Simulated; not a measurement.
Calculated with an electronic-structure code (gas phase, PBE0-D4/def2-TZVP geometries, no zero-point term in ΔE). CCSD(T)/CBS adds triple-zeta CCSD(T) − MP2 to the extrapolated MP2 energy (def2 sets, frozen cores). This one scheme is used for every species. Functionals use def2-TZVPP. B3LYP here is the variant with VWN-RPA as its local correlation; programs differ in this. HSE06 is defined as in plane-wave codes. One conformer a species, not always the lowest.

Consider the ligand exchange at the Si–C bond: `CC[Si]O[SiH3]` + CH₃SH → `CS[Si]O[SiH3]` + `CC`.

```json
{"level": "LDA (SPW92)", "ΔE (kJ/mol)": "-129.9", "difference from CCSD(T)/CBS": "-6.7"}
{"level": "PBE-D4", "ΔE (kJ/mol)": "-132.2", "difference from CCSD(T)/CBS": "-9.0"}
{"level": "revPBE-D4", "ΔE (kJ/mol)": "-129.5", "difference from CCSD(T)/CBS": "-6.3"}
{"level": "BLYP-D4", "ΔE (kJ/mol)": "-130.3", "difference from CCSD(T)/CBS": "-7.1"}
{"level": "r2SCAN-D4", "ΔE (kJ/mol)": "-133.9", "difference from CCSD(T)/CBS": "-10.7"}
{"level": "B97M-V", "ΔE (kJ/mol)": "-130.5", "difference from CCSD(T)/CBS": "-7.3"}
{"level": "PBE0-D4", "ΔE (kJ/mol)": "-128.8", "difference from CCSD(T)/CBS": "-5.6"}
{"level": "B3LYP-D4", "ΔE (kJ/mol)": "-128.1", "difference from CCSD(T)/CBS": "-4.9"}
{"level": "r2SCANh-D4", "ΔE (kJ/mol)": "-132.5", "difference from CCSD(T)/CBS": "-9.3"}
{"level": "r2SCAN0-D4", "ΔE (kJ/mol)": "-130.4", "difference from CCSD(T)/CBS": "-7.2"}
{"level": "HSE06-D4", "ΔE (kJ/mol)": "-129.3", "difference from CCSD(T)/CBS": "-6.1"}
{"level": "CAM-B3LYP-D4", "ΔE (kJ/mol)": "-123.2", "difference from CCSD(T)/CBS": "0.0"}
{"level": "ωB97M-V", "ΔE (kJ/mol)": "-122.2", "difference from CCSD(T)/CBS": "1.0"}
{"level": "B2PLYP", "ΔE (kJ/mol)": "-129.8", "difference from CCSD(T)/CBS": "-6.6"}
{"level": "PBE-QIDH", "ΔE (kJ/mol)": "-128.0", "difference from CCSD(T)/CBS": "-4.8"}
{"level": "revPBE", "ΔE (kJ/mol)": "-135.2", "difference from CCSD(T)/CBS": "-12.0"}
{"level": "BLYP", "ΔE (kJ/mol)": "-134.1", "difference from CCSD(T)/CBS": "-10.9"}
{"level": "r2SCAN", "ΔE (kJ/mol)": "-134.4", "difference from CCSD(T)/CBS": "-11.2"}
{"level": "B3LYP", "ΔE (kJ/mol)": "-130.7", "difference from CCSD(T)/CBS": "-7.5"}
{"level": "r2SCANh", "ΔE (kJ/mol)": "-132.9", "difference from CCSD(T)/CBS": "-9.7"}
{"level": "r2SCAN0", "ΔE (kJ/mol)": "-130.9", "difference from CCSD(T)/CBS": "-7.7"}
{"level": "HSE06", "ΔE (kJ/mol)": "-130.5", "difference from CCSD(T)/CBS": "-7.3"}
{"level": "BHLYP", "ΔE (kJ/mol)": "-126.5", "difference from CCSD(T)/CBS": "-3.3"}
{"level": "CAM-B3LYP", "ΔE (kJ/mol)": "-124.5", "difference from CCSD(T)/CBS": "-1.3"}
{"level": "LC-ωPBE", "ΔE (kJ/mol)": "-120.4", "difference from CCSD(T)/CBS": "2.8"}
{"level": "RPA@PBE/def2-TZVPP", "ΔE (kJ/mol)": "-117.8", "difference from CCSD(T)/CBS": "5.4"}
{"level": "HF/def2-SVP", "ΔE (kJ/mol)": "-122.8", "difference from CCSD(T)/CBS": "0.4"}
{"level": "CCSD/def2-SVP", "ΔE (kJ/mol)": "-121.6", "difference from CCSD(T)/CBS": "1.6"}
{"level": "CCSD(T)/def2-SVP", "ΔE (kJ/mol)": "-124.3", "difference from CCSD(T)/CBS": "-1.1"}
{"level": "HF/def2-TZVPP", "ΔE (kJ/mol)": "-121.1", "difference from CCSD(T)/CBS": "2.1"}
{"level": "MP2/def2-TZVPP", "ΔE (kJ/mol)": "-127.7", "difference from CCSD(T)/CBS": "-4.5"}
{"level": "SCS-MP2/def2-TZVPP", "ΔE (kJ/mol)": "-124.0", "difference from CCSD(T)/CBS": "-0.8"}
{"level": "CCSD/def2-TZVPP", "ΔE (kJ/mol)": "-118.2", "difference from CCSD(T)/CBS": "5.0"}
{"level": "CCSD(T)/def2-TZVPP", "ΔE (kJ/mol)": "-121.6", "difference from CCSD(T)/CBS": "1.6"}
{"level": "HF/def2-QZVPP", "ΔE (kJ/mol)": "-120.1", "difference from CCSD(T)/CBS": "3.1"}
{"level": "MP2/def2-QZVPP", "ΔE (kJ/mol)": "-128.2", "difference from CCSD(T)/CBS": "-5.0"}
{"level": "SCS-MP2/def2-QZVPP", "ΔE (kJ/mol)": "-124.7", "difference from CCSD(T)/CBS": "-1.5"}
{"level": "HF/CBS(def2)", "ΔE (kJ/mol)": "-120.0", "difference from CCSD(T)/CBS": "3.2"}
{"level": "MP2/CBS(def2)", "ΔE (kJ/mol)": "-129.3", "difference from CCSD(T)/CBS": "-6.1"}
{"level": "CCSD/CBS(def2)", "ΔE (kJ/mol)": "-119.9", "difference from CCSD(T)/CBS": "3.3"}
{"level": "CCSD(T)/CBS", "ΔE (kJ/mol)": "-123.2", "difference from CCSD(T)/CBS": "0"}
```

(1) What do rigid-rotor, harmonic-oscillator terms from PBE0-D4/def2-TZVP frequencies (298.15 K, 1 bar) make of the CCSD(T)/CBS value? (Best estimate.)

Largest T1 diagnostic among the species: 0.014.

Results:

(1) Computed: ΔZPE = +8.9 kJ/mol, ΔH = -114.2 kJ/mol, ΔS = -12 J/(mol·K), ΔG = -110.6 kJ/mol. Modes under 50 cm⁻¹ make the entropy rough.

From BLYP to BHLYP (50 % exact exchange), in def2-TZVPP and without D4, ΔE moves by +7.7 kJ/mol. Leaving LDA and LC-ωPBE aside and taking each functional with its dispersion term where it has one, the values, not all of them listed here, spread over 13.3 kJ/mol, from r2SCAN-D4 to ωB97X-V. LDA lies +4.0 kJ/mol from PBE without D4.

CCSD(T)/CBS has its own doubt, a few kJ/mol and more with outer-core shells, so smaller differences from it don't rank the levels.

Wall-clock times of runs on species here (6 to 13 atoms): LC-wPBE/def2-TZVPP single point, 0.4 s on 4 threads; PBE0-D4/def2-TZVPP single point (4 runs), 0.35 to 2.9 s each on 2 to 4 threads; B3LYP-D4/def2-TZVPP single point (4 runs), 0.5 to 4.4 s each on 2 to 4 threads; HSE06-D4/def2-TZVPP single point, 2.6 s on 4 threads; PBE0-D4/def2-TZVP relaxation (4 runs), 2.7 to 46 s each on 2 to 4 threads; CCSD(T)/def2-QZVPP single point (2 runs), 14 s to 4.8 min each on 2 to 4 threads. They ran on Intel Xeon 6975P-C or Intel Xeon Platinum 8488C (where recorded). Some hosts were shared, so the times are rough. The program was a development build.
